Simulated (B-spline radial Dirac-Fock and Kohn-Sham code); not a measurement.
Calculated with an atomic code on a B-spline grid, using independent-particle rates on relativistic LDA orbitals of the hole state (multipoles up to L = 3, Coulomb Auger matrix elements, transition energies from Dirac-Fock).

Problem. A single inner-shell vacancy in a neutral atom gives this computed emission spectrum. Which element, which hole, and which lines?

```csv
energy (eV),relative intensity
17844.0,10.1
22622.1,11.4
23161.9,100.0
26502.4,2.6
28179.8,2.5
28331.1,23.9
29780.8,6.1
```

Solution. Tennessine (Z = 117), hole in L3 (2p3/2). In order of rising energy the lines are Lℓ (L3-M1), Lα2 (L3-M4), Lα1 (L3-M5), Lβ6 (L3-N1), Lβ15 (L3-N4), Lβ2 (L3-N5), Lβ5 (L3-O5).
